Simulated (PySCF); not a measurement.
**Distorted geometries of ThO2(CO)5**

ThO2(CO)5 (singlet). PySCF 2.14.0, RKS r2SCAN, Th Stuttgart RSC 1997 with ECP60, O def2-SVP, C def2-SVP; non-relativistic Hamiltonian with scalar-relativistic core potentials where named; density fitting; no spin-orbit coupling. Relaxed geometry:

```xyz
13

Th    0.0000    0.0000    0.0000
O     0.0000    0.0000    1.9327
O     0.0000    0.0000   -1.9327
C     2.8069   -0.0001    0.0000
O     3.9386   -0.0001    0.0000
C     0.8674    2.6695    0.0000
O     1.2171    3.7458    0.0000
C    -2.2708    1.6499    0.0000
O    -3.1863    2.3151    0.0000
C    -2.2708   -1.6498    0.0000
O    -3.1864   -2.3150    0.0000
C     0.8673   -2.6695    0.0000
O     1.2170   -3.7458    0.0000
```

Q: Order these distorted geometries by energy above the relaxed one, lowest first.
A.
```xyz
13

Th   -0.0561    0.0995   -0.0973
O    -0.0010    0.0666    1.7998
O    -0.3615    0.0439   -2.0792
C     2.7773    0.1599   -0.0924
O     3.9340   -0.1345   -0.0025
C     0.8582    2.5795   -0.2130
O     1.2909    3.6571    0.2128
C    -2.2103    1.5730    0.0976
O    -3.1019    2.4421    0.0794
C    -2.1627   -1.5099    0.2194
O    -3.0923   -2.3461   -0.0586
C     0.8119   -2.7588    0.2479
O     1.3136   -3.8721   -0.1138
```
B.
```xyz
13

Th    0.1060    0.0669    0.0252
O    -0.0017    0.0334    1.9219
O    -0.0282   -0.0412   -1.9271
C     2.8197   -0.0150   -0.0298
O     3.9555   -0.1161    0.0091
C     0.9539    2.7129    0.0123
O     1.1148    3.6013    0.0139
C    -2.3401    1.7256    0.0075
O    -3.0607    2.2918    0.0539
C    -2.2849   -1.5335   -0.0064
O    -3.1299   -2.2610   -0.0889
C     0.7736   -2.6386    0.0297
O     1.1221   -3.8265   -0.0213
```
C.
```xyz
13

Th    0.0642   -0.0456   -0.0790
O     0.2563   -0.0116    1.8449
O     0.0189   -0.1351   -1.8484
C     2.8080    0.0030    0.0904
O     3.7224    0.1073    0.1232
C     0.6718    2.5905   -0.1918
O     1.1731    3.7521   -0.0702
C    -2.2511    1.7371    0.0128
O    -3.1533    2.2793    0.1254
C    -2.3092   -1.6176   -0.0101
O    -3.1261   -2.2577    0.0094
C     0.9292   -2.6511   -0.0276
O     1.1957   -3.7506    0.0211
```

A: A (3.82 eV), C (7.19 eV), B (11.40 eV).

Q: Which forces (eV/Å) act in the one that lies 11.40 eV up?

A: 
```
Th   -0.51  -0.47  -1.59
O    -0.09   0.05   1.03
O    -0.03   0.04   0.60
C     1.05  -0.20   0.10
O    -0.78   0.06  -0.08
C   -11.96 -65.97  -0.15
O    12.15  66.51   0.12
C    46.85 -36.65  -2.94
O   -46.91  36.71   2.97
C     1.51   1.03   0.07
O    -1.34  -1.14  -0.10
C     2.58  -8.50  -0.43
O    -2.52   8.53   0.40
```
Forces carry noise of the integration grid, about 0.01 to 0.03 eV/Å.

No frequency check is given that shows the relaxed geometry to be a minimum. The gap of the closed shell is small, and it wasn't tested for a lower spin-broken solution at this geometry. No other spin state of this charge was computed.

Run times: 4 timed runs behind this (inputs of 13 atoms) needed 37 s to 3.7 min of wall time each, on 4 threads of Arm Neoverse V1. The hosts were shared with other jobs, which can slow a run.
